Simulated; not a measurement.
Values are calculated unless marked as measured or tabulated.
Question: Isoelectronic series with 52 electrons, each ion in its NIST ground configuration. Code: a radial shooting solver on a logarithmic mesh with Libxc functionals. Model: Dirac Kohn-Sham, PBE, spin-unpolarised, spherical densities, point nucleus; open shells fill j = l - 1/2 first. Total energies (hartree) and orbital eigenvalues (hartree) (* marks an orbital that is empty in some or all of the ions):

ion,configuration,E (hartree),4f7/2*,4f5/2,4d5/2
Pt26+,[Kr] 4d10 4f6,-18140.1172,-30.35754,-30.54049,-38.89899
Tl29+,[Kr] 4d10 4f6,-19881.5470,-36.92933,-37.16690,-46.18568
Po32+,[Kr] 4d10 4f6,-21722.9914,-44.07343,-44.37618,-54.05133
Fr35+,[Kr] 4d10 4f6,-23668.7483,-51.78581,-52.16552,-62.49424
Th38+,[Kr] 4d10 4f6,-25723.7604,-60.06332,-60.53308,-71.51346
Np41+,[Kr] 4d10 4f6,-27893.7518,-68.90345,-69.47768,-81.10849
Cm44+,[Kr] 4d10 4f6,-30185.4074,-78.30409,-78.99863,-91.27917
No50+,[Kr] 4d10 4f6,-35166.7813,-98.77982,-99.76843,-113.3479

Estimate the row of Es47+ ([Kr] 4d10 4f6).

Answer: E (hartree) -32606.6130; 4f7/2* -88.26342; 4f5/2 -89.09558; 4d5/2 -102.0256.

Timing: 9 timed runs behind this took 0.13 to 0.14 s of wall time each (median 0.13 s), on one thread (processor not recorded).
